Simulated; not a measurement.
Species: C2H5O2Si (charge 0, doublet). It need not be the lowest isomer of its formula. 
Coordinates optimised at B3LYP-D3(BJ)/def2-TZVP:
SMILES: [CH2]C(=O)O[SiH3]
```xyz
10

C      2.2595     0.3091    -0.1472
C      0.9285    -0.1489     0.1501
O      0.6733    -1.1012     0.8671
O     -0.0494     0.5784    -0.4435
Si    -1.6640     0.1486    -0.1788
H      3.0923    -0.2200     0.2894
H      2.4224     1.1602    -0.7905
H     -1.9281    -1.2122    -0.6830
H     -2.0041     0.2648     1.2518
H     -2.4062     1.1480    -0.9708
```
Charge 0, spin multiplicity 2.

Property: atomisation energy (electronic, to ground-state atoms), in eV. Cores are frozen in the correlated levels unless marked. Open shells are spin-unrestricted. Spin-orbit coupling is left out. Non-relativistic unless marked X2C. The coupled-cluster limit lacks core correlation, which all-electron functionals hold. Basis-set limits of correlation are two-point, X^-3; Hartree-Fock from the larger set.

```tsv
level	program	atomisation energy (eV)
revPBE-D3(BJ)/def2-TZVPD	unnamed code + dftd3	39.96
revPBE-D4/def2-TZVPD	unnamed code + dftd4	40.11
```

Q: Estimate the value at CCSD(T)/CBS(cc-pV(T+d)Z,cc-pV(Q+d)Z) as computed with an electronic-structure code.

A: 40.17 eV, so revPBE-D4/def2-TZVPD differs from it by -0.06 eV.
